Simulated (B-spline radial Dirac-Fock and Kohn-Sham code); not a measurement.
# Elastic scattering of 5.83 keV electrons by neutral seaborgium

Model: relativistic (Dirac) partial waves in the static field of the Dirac-Fock atom with Furness-McCarthy exchange, without polarisation or absorption potentials. Program: an atomic code on a B-spline grid.

```
θ (°)  dσ/dΩ (a₀²/sr)  Sherman function
    0             365             0.000
  0.5             350             0.000
    1             311             0.000
    2             204             0.000
    4            68.4             0.000
    8            11.6             0.002
   12            3.50             0.003
   16            1.58             0.000
   24           0.542            -0.023
   32           0.249            -0.019
   45           0.100             0.095
   60          0.0420             0.024
   75          0.0286            -0.275
   90          0.0306            -0.056
  105          0.0237             0.290
  120         0.00880             0.572
  135          0.0111            -0.441
  150          0.0473            -0.257
  165          0.0981            -0.101
  180           0.122             0.000
```

The total elastic cross section is 5.28 a₀², the first transport cross section 0.468 a₀² and the second, weighted with (3/2) sin²θ, 0.584 a₀². The mean deflection is ⟨1 − cos θ⟩ = 0.0886, and 3.3 % of the collisions scatter beyond 90°.

On this grid of angles the cross section has minima near 75°, 120°.

Values without a named source are computed, but for edge energies of neutral atoms, which are taken from tables.
